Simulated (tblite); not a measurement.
Q: What does the GFN2-xTB structure of `[SiH3]C[C@@]1(N2CC2)CC[SiH2]1` look like in three dimensions?

A: 
```xyz
24
C6H15NSi2 angstrom
Si     2.1724   -1.5464    0.5262
C      0.6168   -0.6559    1.1704
C     -0.0680    0.3166    0.2068
N     -0.8476   -0.2476   -0.8745
C     -1.8745   -1.2360   -0.6729
C     -0.6459   -1.5440   -1.4406
C     -0.9959    1.3468    0.8976
C     -0.7002    2.5816    0.0293
Si     0.8691    1.7528   -0.6705
H      2.5049   -1.0841   -0.8235
H      3.3001   -1.2663    1.4187
H      1.9526   -2.9993    0.5079
H      0.9123   -0.0689    2.0428
H     -0.1145   -1.3833    1.5381
H     -2.8048   -1.0534   -1.1959
H     -1.9966   -1.6924    0.3043
H      0.0723   -2.2250   -0.9974
H     -0.6871   -1.5866   -2.5220
H     -0.6865    1.5145    1.9289
H     -2.0438    1.0431    0.8986
H     -1.4751    2.7392   -0.7166
H     -0.5960    3.5024    0.5982
H      1.0103    1.6201   -2.1144
H      2.1139    2.1917   -0.0321
```

Any rigid rotation of these coordinates is as good. Atoms count from 1 in this order. Si1 (SiH3 silicon) is tetrahedral (angles from 108.2° to 110.5°). The 4-membered ring C3–C7–C8–Si9 has internal angles of 75.9° to 99.6° (sum 356°, against 360° for a flat polygon); it is puckered, 0.10 Å rms from its mean plane, widest ring torsion 16°. N4 (tertiary amine nitrogen) is pyramidal (angles 125.0°, 123.2° and 62.2°, sum 310.4°, 0.55 Å off the plane of its three neighbours). Si9 (SiH2 silicon) has angles from 75.9° to 118.9°.

Bonds between heavy atoms (Å): Si1–C2 1.905, C2–C3 1.531, C3–N4 1.448, N4–C5 1.439, C5–C6 1.481, C3–C7 1.549, C7–C8 1.538, C8–Si9 1.908, C3–Si9 1.926, N4–C6 1.429.

Structure optimised with GFN2-xTB, isolated species.

Point group: C1 (no symmetry element, even within 0.4 Å). Its GFN2-xTB frequencies are all real (lowest 57 cm⁻¹). The numbers are those of one conformer (Si1–C2–C3–N4 75°, C2–C3–N4–C5 52°, C3–N4–C5–C6 -115°, C2–C3–C7–C8 142°, C3–C7–C8–Si9 -16°, C7–C8–Si9–C3 13°).

These are computed values.

Wall time of the runs with 24 atoms in the input: GFN2-xTB harmonic vibrations run, 2.2 s; GFN2-xTB geometry optimisation, 4.1 s. They ran on one thread of Arm Neoverse N1. The times give a sense of scale, and aren't a controlled comparison. The hosts were shared, so the times are rough.
